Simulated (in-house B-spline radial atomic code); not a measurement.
Configurations of Lr, with energies counted from [Rn] 5f14 7s2 (7p1/2)1. Method: Dirac-Hartree-Fock, average of each configuration as written, Fermi nucleus of rms radius 5.94651 fm. Calculated with a radial B-spline atomic code at the basis-set limit. Energies include first-order Breit, QED and recoil terms.

Occupations are held fixed; configurations that lie above the ionisation limit could autoionise.

```json
{"configuration": "[Rn] 5f14 7s2 (7f5/2)1", "E - E(ref) (eV)": "3.8371", "highest orbital": "7f5/2", "its <r> (bohr)": "31.34"}
{"configuration": "[Rn] (5f5/2)6 (5f7/2)7 7s2 (7p3/2)1 8s1", "E - E(ref) (eV)": "15.959", "highest orbital": "8s1/2", "its <r> (bohr)": "8.689"}
{"configuration": "[Rn] (5f5/2)5 (5f7/2)8 (6f7/2)1 7s2 (7p3/2)1", "E - E(ref) (eV)": "20.105", "highest orbital": "6f7/2", "its <r> (bohr)": "17.69"}
{"configuration": "[Xe] 4f14 (5d3/2)3 (5d5/2)6 5f14 6s2 6p6 7s2 (7p1/2)1 (10d5/2)1", "E - E(ref) (eV)": "186.15", "highest orbital": "10d5/2", "its <r> (bohr)": "54.53"}
```

Q: Order these further configurations by energy, lowest first.
A. [Rn] 5f14 7s2 (10p1/2)1
B. [Rn] (5f5/2)5 (5f7/2)8 7s2 (7p1/2)1 (7p3/2)1
C. [Rn] 5f14 7s2 (10d5/2)1
D. [Rn] 5f14 7s2 (11p1/2)1

A: A (3.8414 eV), D (4.0074 eV), C (4.0415 eV), B (15.105 eV).

Time and hardware: 9 timed runs behind this took 2.1 to 9 s of wall time each (median 6.2 s), on one thread (processor not recorded).
